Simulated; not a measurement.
A set of 12 reactions (substitution), with CCSD(T)/CBS values in kJ/mol:

| reaction | ΔE |
| --- | --- |
| `C#C[SiH2]CC` + NH₃ → `C#C[SiH2]CN` + CH₄ | 38.7 |
| `C=CC(C)(C)C` + `[OH][Ge][SH]` → `C[S][Ge][OH]` + `C=CC(C)C` | 21.5 |
| `CC[SiH2]CS` + `OCF` → `FCOCS` + `CC[SiH3]` | 77.7 |
| `OC[SiH]1BO1` + `O[SiH2]O` → `OCO[SiH2]O` + `B1O[SiH2]1` | 31.7 |
| `CCC(C)(C)C(C)C` + `[OH][Al]([F])[Br]` → `C[O][Al]([F])[Br]` + `CCC(C)(C)CC` | 58.2 |
| `CN/C=C/C=O` + `O[SiH2][SiH2]O` → `O=CO[SiH2][SiH2]O` + `C=CNC` | -14.9 |
| `C[O][In]([O][SiH3])[N](C)C` + `C=C[Si](N)(O)Cl` → `C=C[Si](N)(Cl)OC` + `C[N](C)[In]([OH])[O][SiH3]` | -9.9 |
| `C#CCC` + `Cl[SiH2][SeH]` → `C[Se][SiH2]Cl` + `C#CC` | -3.6 |
| `F[CH2][SnH2][Cl]` + `FBS` → `FBSCF` + `[Cl][SnH3]` | 13.4 |
| `C=CC[SiH2]F` + `BN` → `BNCC=C` + `F[SiH3]` | 69.4 |
| `CCCSCC` + `CCCO` → `CCCOCC` + `CCSC` | 35.5 |
| `BrC[SiH2]Br` + HBr → `BrCBr` + `[SiH3]Br` | 73.9 |

Calculated with an electronic-structure code (gas phase, PBE0-D4/def2-TZVP geometries, no zero-point term in ΔE). CCSD(T)/CBS adds triple-zeta CCSD(T) − MP2 to the extrapolated MP2 energy (def2 sets, frozen cores). This one scheme is used for every species. Functionals use def2-TZVPP. B3LYP here is the variant with VWN-RPA as its local correlation; programs differ in this. Elements past krypton have def2 core potentials. For Br, Ge, In, Se, Sn outer-core shells are correlated without core-valence functions, which leaves a few kJ/mol of doubt a bond. Scalar relativity is left out up to krypton. One conformer a species, not always the lowest.

Problem. Give the mean, mean absolute and largest difference (level minus CCSD(T)/CBS, kJ/mol) for: PBE-D4, r2SCAN-D4, B3LYP-D4, ωB97M-V, r2SCAN, PBE0, HF/def2-TZVPP, MP2/def2-TZVPP, CCSD/def2-TZVPP, CCSD(T)/def2-TZVPP, HF/def2-QZVPP, SCS-MP2/def2-QZVPP, HF/CBS(def2), CCSD/CBS(def2). (An estimate is asked.)

Solution. The program gave:
| level | mean | mean absolute | largest |
| --- | --- | --- | --- |
| PBE-D4 | -2.8 | 5.0 | -7.7 |
| r2SCAN-D4 | -2.1 | 4.2 | -6.9 |
| B3LYP-D4 | -4.4 | 5.0 | -13.1 |
| ωB97M-V | -2.2 | 2.8 | -5.9 |
| r2SCAN | -2.5 | 4.8 | -8.5 |
| PBE0 | -2.9 | 4.9 | -11.2 |
| HF/def2-TZVPP | -9.3 | 10.8 | -29.4 |
| MP2/def2-TZVPP | 1.4 | 2.5 | 5.5 |
| CCSD/def2-TZVPP | -2.0 | 3.1 | -6.4 |
| CCSD(T)/def2-TZVPP | -1.7 | 2.5 | -5.4 |
| HF/def2-QZVPP | -9.2 | 10.8 | -29.8 |
| SCS-MP2/def2-QZVPP | -1.1 | 1.7 | -5.0 |
| HF/CBS(def2) | -9.2 | 10.8 | -29.9 |
| CCSD/CBS(def2) | -0.3 | 0.8 | -3.4 |

The largest T1 diagnostic in the set is 0.017, for `B1O[SiH2]1` (customary mark 0.02).

CCSD(T)/CBS is a level of theory with its own doubt, and the functionals carry their triple-zeta basis error, so these figures describe this set and don't rank the functionals.

Wall-clock times of runs on species here (2 to 26 atoms): PBE-D4/def2-TZVPP single point (48 runs), 0.3 to 7.5 s each on 2 to 6 threads, plus one NVIDIA H100 GPU for 11 of the runs; B3LYP-D4/def2-TZVPP single point (48 runs), 0.4 to 9.5 s each on 2 to 6 threads, plus one NVIDIA H100 GPU for 11 of the runs; CCSD(T)/def2-QZVPP single point (9 runs), 4.8 s to 3.1 min each on 2 to 4 threads, plus one NVIDIA H100 GPU for 2 of the runs; PBE0-D4/def2-TZVP vibrational analysis (29 runs), 1.7 s to 3.6 min each on 2 to 4 threads, plus one NVIDIA H100 GPU for one of the runs. They ran on various AMD EPYC, Arm Neoverse and Intel Xeon processors (where recorded). Some hosts and some GPUs were shared, so the times are rough. The program was a development build.
